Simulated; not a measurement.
Reactions of `CN([SiH2]Cl)[SiH2]Cl`.

Gas-phase electronic energies from the program, PBE0-D4/def2-TZVP geometries. CBS: MP2 limit from def2 TZ/QZ plus the TZ coupled-cluster correction, frozen cores. This one scheme is used for every species. Functionals use def2-TZVPP. For Br, Se outer-core shells are correlated without core-valence functions, which leaves a few kJ/mol of doubt a bond. Scalar relativity is left out up to krypton. One conformer a species, not always the lowest.

```csv
reaction,CCSD(T)/CBS(def2) (eV)
`CN([SiH2]Cl)[SiH2]Cl` + `O[SiH](Cl)Cl` → `Cl[SiH2]O[SiH](Cl)Cl` + `CN[SiH2]Cl`,-0.50
`CN([SiH2]Cl)[SiH2]Cl` + `C[SeH]` → `C[Se][SiH2]Cl` + `CN[SiH2]Cl`,-0.01
`CN([SiH2]Cl)[SiH2]Cl` + `[CH3][AlH2]` → `[CH3][AlH][SiH2]Cl` + `CN[SiH2]Cl`,0.66
`CN([SiH2]Cl)[SiH2]Cl` + HBr → `Cl[SiH2]Br` + `CN[SiH2]Cl`,?
`CN([SiH2]Cl)[SiH2]Cl` + `F[BH][AlH2]` → `CN([SiH2]F)[SiH2]Cl` + `[AlH2][BH]Cl`,?
`CN([SiH2]Cl)[SiH2]Cl` + `B[SeH]` → `B[Se][SiH2]Cl` + `CN[SiH2]Cl`,0.10
```

Task: Fill in the missing values. (Estimate.)

Result: The calculation gave: `CN([SiH2]Cl)[SiH2]Cl` + HBr → `Cl[SiH2]Br` + `CN[SiH2]Cl`: -0.27 eV; `CN([SiH2]Cl)[SiH2]Cl` + `F[BH][AlH2]` → `CN([SiH2]F)[SiH2]Cl` + `[AlH2][BH]Cl`: -0.11 eV.

Largest T1 diagnostic: 0.014, for `F[BH][AlH2]`.

Wall times of runs on species here: PBE0-D4/def2-TZVP vibrational analysis (10 runs), 3.5 s to 5.8 min each. They ran on 2 to 4 threads of various AMD EPYC and Arm Neoverse processors (where recorded). Some shared hosts; development build.
